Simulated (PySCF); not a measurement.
Telling isomers of C₈H₁₂NP apart by NMR

PySCF calculation with shielding tensors at PBE0/pcSseg-1 (GIAO) and geometry from GFN2-xTB; averaged over atoms made equivalent by symmetry, fast rotation or ring inversion, isolated molecule, one conformer, non-relativistic Hamiltonian.

Scale: 1H (31.72 ppm), 13C (186.93 ppm) against TMS (reference shieldings calculated alike). Splittings of carbon signals by F and P are missing where no couplings were computed. Where no couplings were computed, multiplicities follow the n + 1 count of equivalent neighbours, and m marks all less simple cases (inequivalent or close neighbours, rings, F or P nearby). Shifts are as computed. Against solution values, carbons near 30 ppm lie about +3 ppm off and those near 130 ppm about +5 ppm. Of 1211 compounds with measured shifts, 218 miss one by over three times the rms of a fit or turn the order of signals round; such compounds aren't used in these exercises.

(1) Tabulate the signals of `CCc1cn(C2CC2)cp1`, `C=P1(n2cccc2)CCC1`, `CCc1pcnc(C)c1C`, `Cc1cpc(C)n1C1CC1` and their relative energies.

(2) What is the quickest way to tell CCc1cn(C2CC2)cp1 from C=P1(n2cccc2)CCC1?

(3) What is the quickest way to tell C=P1(n2cccc2)CCC1 from Cc1cpc(C)n1C1CC1?

(4) What is the quickest way to tell CCc1cn(C2CC2)cp1 from CCc1pcnc(C)c1C?

Answers

(1) 
| SMILES | carbon types | δC | δH | E rel. (kcal/mol) |
| --- | --- | --- | --- | --- |
| CCc1cn(C2CC2)cp1 | 1×C 3×CH 3×CH2 1×CH3 | 161.1, 160.8, 132.4, 33.6, 28.5, 25.3, 9.5 | 8.05 (m, 1H), 7.36 (m, 1H), 3.46 (m, 1H), 2.78 (m, 2H), 1.24 (t, 3H), 1.02 (m, 2H), 0.90 (m, 2H) | 14.7 |
| C=P1(n2cccc2)CCC1 | 4×CH 4×CH2 | 127.3, 118.2, 47.2, 29.2, 13.4 | 7.29 (m, 2H), 6.62 (m, 2H), 2.84 (m, 2H), 2.65 (m, 2H), 1.75 (m, 1H), 1.56 (m, 1H), 1.10 (m, 2H) | 43.7 |
| CCc1pcnc(C)c1C | 3×C 1×CH 1×CH2 3×CH3 | 193.4, 189.8, 161.6, 134.7, 36.4, 29.8, 21.1, 17.6 | 10.38 (m, 1H), 3.22 (m, 2H), 2.82 (s, 3H), 2.44 (s, 3H), 1.24 (t, 3H) | 0.0 |
| Cc1cpc(C)n1C1CC1 | 2×C 2×CH 2×CH2 2×CH3 | 175.2, 142.6, 131.6, 30.4, 20.9, 19.5, 11.1 | 6.75 (m, 1H), 3.09 (m, 1H), 2.73 (m, 3H), 2.53 (s, 3H), 1.04 (m, 2H), 0.96 (m, 2H) | 12.9 |

Energies are electronic energies at PBE0/pcSseg-1 on these geometries, without zero-point or thermal terms, each for the one conformer computed, which needn't be the lowest.

(2) Count the carbon signals: 7 against 5. The first has a substituted aromatic carbon (C) at 161.1 ppm, the second an sp3 CH2 bonded to P at 47.2 ppm. Their most deshielded carbons lie at 161.1 and 127.3 ppm. In the proton spectra the most deshielded non-exchanging signals are 8.05 (m, 1H) and 7.29 (m, 2H).

(3) Count the carbon signals: 5 against 7. The first has an sp3 CH2 bonded to P at 47.2 ppm, the second a substituted aromatic carbon next to a ring nitrogen (C) at 175.2 ppm. Their most deshielded carbons lie at 127.3 and 175.2 ppm. In the proton spectra the most deshielded non-exchanging signals are 7.29 (m, 2H) and 6.75 (m, 1H).

(4) Count the carbon signals: 7 against 8. The first has a three-membered-ring carbon (CH) at 33.6 ppm, the second a substituted aromatic carbon (C) at 193.4 ppm. Their most deshielded carbons lie at 161.1 and 193.4 ppm. In the proton spectra the most deshielded non-exchanging signals are 8.05 (m, 1H) and 10.38 (m, 1H).

Cost: 4 timed runs behind this (PBE0/pcSseg-1 NMR shielding; inputs of 22 atoms) took 61 s to 2.4 min of wall time each, on one thread of Arm Neoverse V2 (where recorded). Some hosts were shared, so the times are rough.
